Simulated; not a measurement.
Trial structure: C2H6GaN (intended: SMILES C=[C](N)[GaH2]), positions of C2 and Ga4 exchanged.

```xyz
10

C     -0.2402     1.3392     0.0961
C      1.5692    -0.9401    -0.1584
N     -1.4255    -0.7757     0.0221
Ga    -0.2848     0.0363     0.0117
H      0.6514     1.9438     0.0860
H     -1.1773     1.8668     0.1844
H     -1.7403    -1.2835     0.8861
H     -2.0190    -0.9165    -0.8278
H      2.3144    -0.3148    -1.4613
H      2.3522    -0.9555     1.1611
```
Charge 0, spin multiplicity 1.

**Question.** Where does a relaxation with PBE0/def2-TZVP, restricted take it?

**Answer.** After 26 energy evaluations the energy has fallen by 473.9 kcal/mol and it rearranges, SMILES [NH2][Ga]1[CH2][CH2]1. Against the start: Newly counted as bonds: C1–C2 (2.92 → 1.58 Å), C2–H9 (1.63 → 1.09 Å), C2–H10 (1.53 → 1.09 Å). The end point (C2v): minimum.

Final geometry:
```xyz
10

C      0.5154     1.3326    -0.0017
C      1.4209     0.0438     0.1430
N     -1.9191    -1.3647    -0.1442
Ga    -0.4646    -0.3302    -0.0340
H      0.6679     1.9093    -0.9108
H      0.4871     1.9819     0.8701
H     -1.8898    -2.3676    -0.0948
H     -2.8500    -1.0015    -0.2472
H      2.1072    -0.1382    -0.6806
H      1.9251    -0.0656     1.1002
```

Another start of this set ends 3.11 kcal/mol lower at this level (the intended structure, SMILES C=[C](N)[GaH2]; C1). Bonds are judged by distance (1.2 times the sum of covalent radii, 1.32 for bridging hydrogen, 1.5 where pieces are held stiffly; atoms across a flat four-ring of two O, N, S or halogen bridges, and doubly bridged s-block atoms, are not joined).
